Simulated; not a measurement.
A set of 12 reactions (substitution), with CCSD(T)/CBS values in kJ/mol:

```csv
reaction,ΔE
`CCCBO` + `CCCCS` → `CCCCSC` + `CCBO`,9.9
`BC(C)N=C=C` + H₂Se → `BC(C)[SeH]` + `C=C=N`,-15.8
`C=[C](S)[AlH][OH]` + HI → `C=C(S)I` + `[OH][AlH2]`,64.8
`CC[SiH3]` + NH₃ → `NC[SiH3]` + CH₄,39.6
`CC(C)B(F)F` + HCl → `CC(Cl)B(F)F` + CH₄,14.3
`C#CC(C)(F)Cl` + H₂Se → `C#C[SeH]` + `CC(F)Cl`,6.1
`O/C=C\Cl` + `CC=N` → `C/C=N\C=C\Cl` + H₂O,-17.5
`BN(C=C)[SiH2][SiH3]` + `C1=CN1` → `C=CN1C=C1` + `BN[SiH2][SiH3]`,-2.1
`CCC(=O)CC(C)=O` + `[OH][Mo]([OH])([F])([F])([F])[F]` → `C[O][Mo]([OH])([F])([F])([F])[F]` + `CC(=O)CC(C)=O`,14.6
`C=CCI` + `O[SiH3]` → `[SiH3]OCI` + `C=C`,62.4
`CC#CC(F)F` + `C=N` → `C=NC#CC` + `FCF`,20.2
`[SiH3]C(Cl)[TeH]` + H–F → `FC(Cl)[TeH]` + SiH₄,99.7
```

Isolated molecules relaxed with PBE0-D4/def2-TZVP; ΔE leaves out vibrations. CCSD(T)/CBS is the MP2 limit (def2-TZVPP, def2-QZVPP) plus CCSD(T) − MP2 in def2-TZVPP, frozen cores. This one scheme is used for every species. Double bonds are as drawn, so ΔE can hold a change between cis and trans. DFT in def2-TZVPP. B3LYP here is the variant with VWN-RPA as its local correlation; programs differ in this. def2 core potentials past Kr. For I, Mo, Se, Te outer-core shells are correlated without core-valence functions, which leaves a few kJ/mol of doubt a bond. Scalar relativity is left out up to krypton. Each species was taken in one conformer, which may not be the lowest.

Problem. Give the mean, mean absolute and largest difference (level minus CCSD(T)/CBS, kJ/mol) for: B3LYP-D4, ωB97X-V, ωB97M-V, B2PLYP, PBE, r2SCAN, PBE0, MP2/def2-TZVPP, CCSD/def2-TZVPP, CCSD(T)/def2-TZVPP, HF/def2-QZVPP, SCS-MP2/def2-QZVPP, HF/CBS(def2), MP2/CBS(def2). (Best estimate.)

Solution. The calculation gave: 
```tsv
level	mean	mean absolute	largest
B3LYP-D4	-5.0	6.8	-22.2
ωB97X-V	-1.5	5.6	-24.2
ωB97M-V	-0.2	4.8	-18.1
B2PLYP	-4.0	5.9	-20.9
PBE	-6.1	7.8	-29.8
r2SCAN	-3.9	6.6	-26.1
PBE0	-2.9	6.0	-21.3
MP2/def2-TZVPP	-0.5	3.2	7.4
CCSD/def2-TZVPP	0.7	3.2	-10.6
CCSD(T)/def2-TZVPP	-0.1	2.1	-8.2
HF/def2-QZVPP	-2.2	9.3	-34.2
SCS-MP2/def2-QZVPP	-1.6	2.2	-6.6
HF/CBS(def2)	-2.2	9.3	-34.1
MP2/CBS(def2)	-0.4	4.8	15.6
```

The largest T1 diagnostic in the set is 0.025, for `[OH][Mo]([OH])([F])([F])([F])[F]` (customary mark 0.02).

CCSD(T)/CBS is a level of theory with its own doubt, and the functionals carry their triple-zeta basis error, so these figures describe this set and don't rank the functionals.

Wall-clock times of runs on species here (2 to 18 atoms): PBE0-D4/def2-TZVPP single point (46 runs), 0.15 to 12 s each on 2 to 4 threads, plus one NVIDIA H100 GPU for 6 of the runs; wB97X-V/def2-TZVPP single point (46 runs), 0.4 to 18 s each on 2 to 4 threads, plus one NVIDIA H100 GPU for 6 of the runs; MP2/def2-QZVPP single point (32 runs), 4.3 to 59 s each on 2 to 4 threads, plus one NVIDIA H100 GPU for 6 of the runs; PBE0-D4/def2-TZVP vibrational analysis (36 runs), 0.8 s to 6.1 min each on 2 to 4 threads, plus one NVIDIA H100 GPU for 3 of the runs. They ran on various AMD EPYC, Arm Neoverse and Intel Xeon processors (where recorded). Some hosts and some GPUs were shared, so the times are rough. The program was a development build.
